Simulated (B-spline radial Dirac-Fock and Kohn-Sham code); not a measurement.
## Electron momentum distribution of Rf⁵⁸⁺: Compton profiles

System: rutherfordium as Rf⁵⁸⁺, [Kr] 4d10 (predicted ground configuration).

These are calculated numbers from a radial B-spline solver; the model is the impulse approximation on Dirac-Fock densities. pz is in atomic units of momentum; subshell profiles are per electron, for a selection of subshells; open shells are spread over both j values by their weights.

```tsv
pz	J total	J 2p1/2	J 3p1/2	J 3d3/2	J 4d5/2
0	1.563	0.0103	0.0276	0.0204	0.0439
0.8	1.558	0.0103	0.0276	0.0204	0.0439
1	1.555	0.0103	0.0276	0.0204	0.0439
1.2	1.551	0.0103	0.0276	0.0204	0.0439
1.4	1.547	0.0103	0.0276	0.0204	0.0439
1.6	1.542	0.0103	0.0276	0.0204	0.0439
1.8	1.536	0.0103	0.0276	0.0204	0.0439
2	1.530	0.0103	0.0276	0.0204	0.0439
2.5	1.510	0.0103	0.0276	0.0204	0.0439
3	1.486	0.0103	0.0276	0.0204	0.0438
4	1.423	0.0103	0.0274	0.0204	0.0434
5	1.341	0.0103	0.0272	0.0204	0.0422
7	1.133	0.0103	0.0262	0.0203	0.0366
10	0.8064	0.0103	0.0231	0.0198	0.0216
15	0.4727	0.0100	0.0149	0.0171	0.00483
20	0.3175	0.00951	0.00738	0.0127	0.00263
30	0.1521	0.00776	0.00145	0.00492	0.00177
40	0.07752	0.00565	0.000985	0.00159	0.000616
60	0.02627	0.00251	0.000708	0.000178	6.05e-05
100	0.006664	0.000486	0.000153	5.79e-06	1.40e-06
```

J(0) = 1.563. The 4d5/2 subshell gives the largest part, 17 %.

Mean momentum ⟨p⟩ by subshell (a.u.): 1s1/2 145, 2s1/2 51.2, 2p1/2 65.6, 2p3/2 47.8, 3s1/2 24.9, 3p1/2 29.5, 3p3/2 24.3, 3d3/2 29.0, 3d5/2 27.7, 4s1/2 14.6, 4p1/2 16.3, 4p3/2 14.4, 4d3/2 16.3, 4d5/2 15.8.
